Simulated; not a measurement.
Consider the cleavage of the B–B bond: `CB(F)BCl` + `BNC` → `BN(C)B(C)F` + `BCl`.

Computed with an electronic-structure code on PBE0-D4/def2-TZVP structures; ΔE is electronic, products minus reactants. CCSD(T)/CBS adds triple-zeta CCSD(T) − MP2 to the extrapolated MP2 energy (def2 sets, frozen cores). This one scheme is used for every species. Functionals use def2-TZVPP. B3LYP here is the variant with VWN-RPA as its local correlation; programs differ in this. HSE06 is defined as in plane-wave codes. One conformer a species, not always the lowest.

```tsv
level	ΔE (kJ/mol)	difference from CCSD(T)/CBS
LDA (SPW92)	-110.0	7.3
BLYP-D4	-106.9	10.4
HSE06-D4	-107.5	9.8
PBE0	-104.9	12.4
B3LYP	-106.5	10.8
HF/def2-TZVPP	-121.4	-4.1
SCS-MP2/def2-TZVPP	-122.6	-5.3
CCSD/def2-TZVPP	-118.6	-1.3
MP2/CBS(def2)	-123.6	-6.3
CCSD/CBS(def2)	-117.0	0.3
CCSD(T)/CBS	-117.3	0
```

Largest T1 diagnostic among the species: 0.013.

From PBE to PBE0 (25 % exact exchange), in def2-TZVPP and without D4, ΔE moves by −7.8 kJ/mol. Leaving LDA and LC-ωPBE aside and taking each functional with its dispersion term where it has one, the values, not all of them listed here, spread over 19.3 kJ/mol, from BHLYP-D4 to PBE-D4. LDA lies −12.9 kJ/mol from PBE without D4.

CCSD(T)/CBS has its own doubt, a few kJ/mol and more with outer-core shells, so smaller differences from it don't rank the levels.

Wall-clock times of runs on species here (4 to 14 atoms): HSE06-D4/def2-TZVPP single point, 0.65 s on 2 threads; PBE0-D4/def2-TZVP vibrational analysis (4 runs), 3.1 s to 4.3 min each on 2 to 4 threads. They ran on Arm Neoverse V1 or Arm Neoverse V2 (where recorded). Some hosts were shared with other jobs. The program was a development build.
